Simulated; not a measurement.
Values are calculated unless marked as measured or tabulated.
Question: All-electron atom: the mendelevium ion Md74+ in [Ar] 3d9. Code: a radial shooting solver on a logarithmic mesh with Libxc functionals. Model: scalar-relativistic Kohn-Sham, LB94 model potential, spin-polarised, spherical densities, finite nucleus; open shells are filled with parallel spins first (spin-orbit coupling, left out, can overturn this in heavy ions); Fermi nuclear charge, rms radius 5.89 fm (estimated from 0.836 A^(1/3) + 0.57 fm). Some entries of the table are withheld. Estimate them.

orbital  occ.  eigenvalue (hartree)  <r> (bohr)  <1/r> (bohr^-1)
1s down     1             -5589.468     0.01179            147.0
1s up       1             -5589.461     0.01179            147.0
2s up       1             -1242.429     0.04929            34.81
2s down     1             -1242.411     0.04929            34.81
2p up       3                   (1)     0.04724            27.40
2p down     3                   (2)     0.04724            27.40
3s up       1             -456.0642      0.1253            12.97
3s down     1             -455.8085      0.1254            12.96
3p up       3             -398.2407      0.1305            10.94
3p down     3             -397.9971      0.1306            10.94
3d up       5             -357.7693      0.1184            10.04
3d down     4             -357.5190      0.1184            10.04

Answer: 
(1) 2p up eigenvalue (hartree): -1033.405
(2) 2p down eigenvalue (hartree): -1033.387

The run behind this needed 0.22 s of wall time on one thread (processor not recorded).
